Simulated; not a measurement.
System: dichloro(dimethoxy)germane, C2H6Cl2GeO2, charge 0, multiplicity 1. SMILES: C[O][Ge]([Cl])([Cl])[O]C
Geometry from a B3LYP-D3(BJ)/def2-TZVP optimisation:
```xyz
13

C      2.0641     0.4821     1.6698
O      1.0371    -0.4366     1.2873
Ge    -0.0033    -0.0497    -0.0784
Cl     1.1444     0.3924    -1.8277
Cl    -1.2355    -1.7754    -0.3543
O     -0.9744     1.3885     0.2146
C     -1.9414     1.3800     1.2681
H      1.6539     1.4657     1.9137
H      2.5429     0.0673     2.5559
H      2.8113     0.5927     0.8804
H     -2.3819     2.3757     1.2985
H     -2.7296     0.6479     1.0769
H     -1.4805     1.1643     2.2356
```

Wanted: atomisation energy (electronic, to ground-state atoms), in kJ/mol. Cores are frozen in the correlated levels unless marked. Open shells are spin-unrestricted. Spin-orbit coupling is left out. The frozen core is the preceding noble-gas configuration, with the filled d and f shells of earlier blocks. No relativistic terms. The coupled-cluster limit lacks core correlation, which all-electron functionals hold. CBS marks a two-point X^-3 extrapolation of the correlation energy; Hartree-Fock from the larger set. [CCSD(T)-MP2]/basis is that difference in the basis named.

| level | program | atomisation energy (kJ/mol) | minus last row |
|---|---|---|---|
| PBE-D3(BJ)/def2-TZVPD | unnamed code + dftd3 | 4833.5 | 71.5 |
| BLYP/def2-TZVPD | unnamed code | 4629.7 | -132.3 |
| revPBE-D3(BJ)/def2-TZVPD | unnamed code + dftd3 | 4681.5 | -80.5 |
| wB97X/def2-TZVPD | unnamed code | 4730.8 | -31.2 |
| PBE-QIDH/def2-TZVPD | unnamed code | 4703.5 | -58.5 |
| RI-MP2/def2-QZVPP | unnamed code | 4830.5 | 68.5 |
| CCSD/def2-SVPD | unnamed code | 4457.2 | -304.8 |
| CCSD(T)/6-31G | unnamed code | 3876.0 | -886.0 |
| RI-MP2/CBS(def2-TZVPPD,def2-QZVPPD)+[CCSD(T)-MP2]/def2-SVPD | unnamed code | 4768.3 | 6.3 |
| CCSD(T)/CBS(def2-TZVPP,def2-QZVPP) | unnamed code | 4762.0 | 0.0 |
